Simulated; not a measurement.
Es, 99 electrons, occupied as [Rn] 5f11 7s2.

All-electron calculation, scalar-relativistic Kohn-Sham, Wu-Cohen GGA, spin-polarised, spherical densities, finite nucleus; open shells are filled with parallel spins first (spin-orbit coupling, left out, can overturn this in heavy ions); Fermi nuclear charge, rms radius 5.85 fm (estimated from 0.836 A^(1/3) + 0.57 fm). Program: a radial shooting solver on a logarithmic mesh with Libxc functionals.

Energy parts (eV):
| part | energy |
|---|---|
| total | -919543.93 |
| kinetic | 1117344.70 |
| electron-nucleus | -2361081.70 |
| Hartree | 338836.88 |
| exchange-correlation | -14643.81 |

Orbitals (lengths in bohr, moments of r in powers of bohr; <r^-3> diverges for s and p1/2):
| orbital | occ. | eigenvalue (eV) | <1/r> | <r^-3> | <r> | <r^2> |
|---|---|---|---|---|---|---|
| 1s up | 1 | -138976.7 | 140.8 | - | 0.01220 | 0.0002114 |
| 1s down | 1 | -138976.7 | 140.8 | - | 0.01220 | 0.0002114 |
| 2s up | 1 | -26745.49 | 33.25 | - | 0.05115 | 0.003126 |
| 2s down | 1 | -26745.47 | 33.25 | - | 0.05115 | 0.003126 |
| 2p up | 3 | -21603.75 | 26.56 | 65330 | 0.04873 | 0.002917 |
| 2p down | 3 | -21603.74 | 26.56 | 65330 | 0.04873 | 0.002917 |
| 3s up | 1 | -6907.681 | 12.16 | - | 0.1322 | 0.02005 |
| 3s down | 1 | -6907.280 | 12.16 | - | 0.1322 | 0.02005 |
| 3p up | 3 | -5504.022 | 10.31 | 16320 | 0.1382 | 0.02219 |
| 3p down | 3 | -5503.597 | 10.31 | 16320 | 0.1382 | 0.02219 |
| 3d up | 5 | -4418.920 | 9.474 | 1686 | 0.1262 | 0.01861 |
| 3d down | 5 | -4418.582 | 9.474 | 1686 | 0.1262 | 0.01860 |
| 4s up | 1 | -1831.835 | 5.331 | - | 0.2842 | 0.09109 |
| 4s down | 1 | -1831.572 | 5.331 | - | 0.2842 | 0.09110 |
| 4p up | 3 | -1374.601 | 4.593 | 4460 | 0.3093 | 0.1086 |
| 4p down | 3 | -1374.379 | 4.593 | 4459 | 0.3093 | 0.1086 |
| 4d up | 5 | -961.4063 | 4.144 | 426.0 | 0.3197 | 0.1175 |
| 4d down | 5 | -961.1586 | 4.144 | 426.0 | 0.3197 | 0.1175 |
| 4f up | 7 | -540.8816 | 3.805 | 97.99 | 0.3101 | 0.1117 |
| 4f down | 7 | -540.4956 | 3.805 | 97.99 | 0.3100 | 0.1117 |
| 5s up | 1 | -418.9637 | 2.461 | - | 0.5781 | 0.3735 |
| 5s down | 1 | -417.7493 | 2.465 | - | 0.5776 | 0.3728 |
| 5p up | 3 | -272.8645 | 2.095 | 1141 | 0.6552 | 0.4817 |
| 5p down | 3 | -271.3214 | 2.098 | 1145 | 0.6544 | 0.4807 |
| 5d up | 5 | -132.2984 | 1.757 | 91.17 | 0.7581 | 0.6526 |
| 5d down | 5 | -130.5180 | 1.759 | 91.52 | 0.7574 | 0.6517 |
| 5f up | 7 | -5.3217 | 1.177 | 10.52 | 1.151 | 1.663 |
| 5f down | 4 | -3.6617 | 1.162 | 10.31 | 1.178 | 1.777 |
| 6s up | 1 | -58.6696 | 1.041 | - | 1.275 | 1.819 |
| 6s down | 1 | -57.1350 | 1.036 | - | 1.281 | 1.835 |
| 6p up | 3 | -25.0868 | 0.7945 | 168.1 | 1.628 | 2.999 |
| 6p down | 3 | -24.0129 | 0.7861 | 163.4 | 1.644 | 3.061 |
| 7s up | 1 | -4.0902 | 0.3249 | - | 3.837 | 16.77 |
| 7s down | 1 | -3.9580 | 0.3193 | - | 3.898 | 17.32 |

The highest occupied level is 5f down at -3.662 eV. The electron density at the nucleus is 1.255e+07 e/bohr^3 (large components only). For comparison, the ionisation energy in NIST's Atomic Spectra Database is 6.368 eV (measured). In exact Kohn-Sham theory the highest level is minus the ionisation energy, but local and semilocal functionals leave it too shallow, through self-interaction and a potential that decays too fast; potentials with the right tail come closer. The density falls to 0.001 e/bohr^3 at r = 5.03 bohr. Summed over all electrons, <r^2> = 88.79 bohr^2, which gives a Langevin (diamagnetic) susceptibility term of -70.3 x 10^-6 cm^3/mol. The spin density at the nucleus is 0.03 e/bohr^3 (1s 0.04, 2s -2.02, 3s -13.13, 4s 11.95, 5s -45.90, 6s 37.88, 7s 11.22).

Cost: the calculation behind this needed 0.46 s of wall time on one thread (processor not recorded).
